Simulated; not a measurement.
Reactions of `[SiH3][SeH]`.

Isolated molecules relaxed with PBE0-D4/def2-TZVP; ΔE leaves out vibrations. CCSD(T)/CBS adds triple-zeta CCSD(T) − MP2 to the extrapolated MP2 energy (def2 sets, frozen cores). This one scheme is used for every species, atoms too. Functionals use def2-TZVPP. B3LYP here is the variant with VWN-RPA as its local correlation; programs differ in this. No spin–orbit coupling; open shells (•) take unrestricted orbitals. Spin–orbit coupling would lower the free atoms: a little for F. Elements past krypton have def2 core potentials. For Ge, Hf, Se outer-core shells are correlated without core-valence functions, so the limit isn't a true one: a few kJ/mol of doubt a bond, and 10 to 20 or more in all where bonds break to atoms. Scalar relativity is left out up to krypton. Each species was taken in one conformer, which may not be the lowest.

| reaction | HF/CBS(def2) (kJ/mol) | B3LYP-D4 (kJ/mol) | PBE0-D4 (kJ/mol) | CCSD(T)/CBS(def2) (kJ/mol) |
| --- | --- | --- | --- | --- |
| `[SiH3][SeH]` + `N=C(O)[SiH3]` → `N=C(O)[SiH2][SiH3]` + H₂Se | 68 | 51 | 47 | 56 |
| `[SiH3][SeH]` + `OC(O)(F)[SiH3]` → `OC(F)([SiH3])[SeH]` + silanol | 4 | -11 | 2 | -11 |
| `[SiH3][SeH]` + `CC[C@@]12[C@H]3[C@H]4[C@H]5[C@@H]1[Hf]4532([NH2])([NH2])[F]` → `[NH2][Hf]1234([NH2])([F])[C@@H]5[C@H]1[C@H]2[C@@]3([SiH3])[C@@H]54` + `CC[SeH]` | 65 | 62 | 69 | 66 |
| `[SiH3][SeH]` + F• → `[SiH2][SeH]`• + H–F | -92 | -195 | -198 | -199 |
| `[SiH3][SeH]` + `C[NH][GeH2][CH3]` → `C[NH][GeH2][SiH3]` + `C[SeH]` | 92 | 78 | 78 | 87 |
| `[SiH3][SeH]` + `F[SiH](F)[SeH]` → `F[Si](F)([SeH])[SeH]` + SiH₄ | 4 | -10 | -9 | -6 |
| `[SiH3][SeH]` + `BO[CH2][GeH3]` → `[SiH3][Se][GeH3]` + `BOC` | -98 | -91 | -93 | -89 |
| `[SiH3][SeH]` + `O[SiH](F)[SiH3]` → `F[SiH]([SiH3])O[SiH3]` + H₂Se | -61 | -48 | -33 | -42 |
| `[SiH3][SeH]` + `O[SiH2]F` → `O[SiH](F)[SeH]` + SiH₄ | -4 | -13 | -13 | -10 |
| `[SiH3][SeH]` + `OCCO` → `OCCO[SiH3]` + H₂Se | -44 | -33 | -19 | -28 |

Largest T1 diagnostic: 0.015, for `N=C(O)[SiH2][SiH3]`.

Wall times of runs on species here (2 to 24 atoms): PBE0-D4/def2-TZVPP single point (27 runs), 0.15 to 8.5 s each on 2 to 4 threads, plus one NVIDIA H100 GPU for 2 of the runs; CCSD(T)/def2-TZVPP single point (27 runs), 0.25 s to 4.8 min each on 2 to 4 threads, plus one NVIDIA H100 GPU for 3 of the runs. They ran on various AMD EPYC, Arm Neoverse and Intel Xeon processors (where recorded). Some hosts and some GPUs were shared, and the program was a development build.
